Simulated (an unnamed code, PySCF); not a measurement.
C3H9O2Si (SMILES CO[Si](C)(C)[O]), doublet, geometry from GFN2-xTB, with bond 15-5 at 1.8 times its length. Base run: PySCF with CASSCF(3,4)/STO-3G.

Here is a job for PySCF.
```python
from pyscf import gto, scf, mcscf
import numpy

mol = gto.Mole()
mol.atom = '''
    C     2.36858340   -0.20238536   -0.17099392
    O     1.04835870   -0.26442924   -0.60652506
    Si   -0.29307910    0.10531616    0.25822837
    C    -1.23591537    1.23728990   -1.03380421
    C    -1.39707430   -1.46865526   -0.12208928
    O    -0.24181264    0.58794722    1.70318141
    H     2.42807595    0.16824904    0.85273280
    H     2.80860609   -1.20196691   -0.22024491
    H     2.93094320    0.46198809   -0.83226852
    H    -2.26659058    1.31189792   -0.72227979
    H    -1.15626046    0.82975212   -2.03076220
    H    -0.75725784    2.20423598   -0.97469961
    H    -1.01820508   -2.24999809    0.52098736
    H    -2.41677193   -1.23145590    0.14022727
    H    -1.24999313   -1.98005846   -1.99179696
'''
mol.basis = 'sto-3g'
mol.spin = 1
mol.verbose = 4
mol.build()

mf = scf.ROHF(mol)
mf.kernel()
mc = mcscf.CASSCF(mf, 4, 3)
mc.fix_spin_(ss=0.75)
mc.kernel()
occ = numpy.linalg.eigvalsh(mc.fcisolver.make_rdm1(mc.ci, mc.ncas, mc.nelecas))[::-1]
ss = mc.fcisolver.spin_square(mc.ci, mc.ncas, mc.nelecas)[0]
print('natural occupations', occ.round(4), ' <S^2>', round(ss, 4))
```

Programs used: unnamed code, PySCF; a row that names a program was run with it.

Variants of this job, named by their change:

| change | ΔE vs base (kcal/mol) | natural occupations | <S^2> of the state | outcome |
|---|---|---|---|---|
| base | 0.000 | 1.73 1.00 0.27 0.00 | 0.75 | converged |
| orbitals = fixed (CASCI); correction = SC-NEVPT2 | -127.7 | 1.98 1.00 0.02 0.00 | 0.75 | converged |
| active space = 3 electrons, 5 orbitals | -0.031 | 1.73 1.00 0.27 0.00 0.00 | 0.75 | converged |
| code = unnamed | 0.014 | - | - | converged |
| solver = newton | 0.000 | 1.73 1.00 0.27 0.00 | 0.75 | converged |
| active space = 9 electrons, 9 orbitals | [?] | [?] | 0.75 | converged |
| code = unnamed; correction = SC-NEVPT2, all electrons | [?] | - | - | converged |
| conv_tol = 1e-5 | 0.000 | 1.73 1.00 0.27 0.00 | 0.75 | converged |
| active space = 5 electrons, 6 orbitals | [?] | [?] | 0.75 | converged |
| active space = 9 electrons, 7 orbitals | - | - | - | not converged |
| state_average = 2 states | 0.214 | - | - | converged |

Problem. Complete the blanks.

Solution. 
- active space = 9 electrons, 9 orbitals, ΔE vs base (kcal/mol): -31.11
- active space = 9 electrons, 9 orbitals, natural occupations: 1.98 1.97 1.96 1.74 1.00 0.26 0.03 0.03 0.02
- code = unnamed; correction = SC-NEVPT2, all electrons, ΔE vs base (kcal/mol): -144.8
- active space = 5 electrons, 6 orbitals, ΔE vs base (kcal/mol): -12.46
- active space = 5 electrons, 6 orbitals, natural occupations: 1.97 1.74 1.00 0.26 0.03 0.00

Active orbitals are taken around the Fermi level unless the row says otherwise; CASSCF can end in different local minima, and two programs can end on different orbitals. State-averaged rows give the lowest state.

Open shells are given as the SCF converged; they aren't shown to be the lowest states, and a large step between rows can be another state.
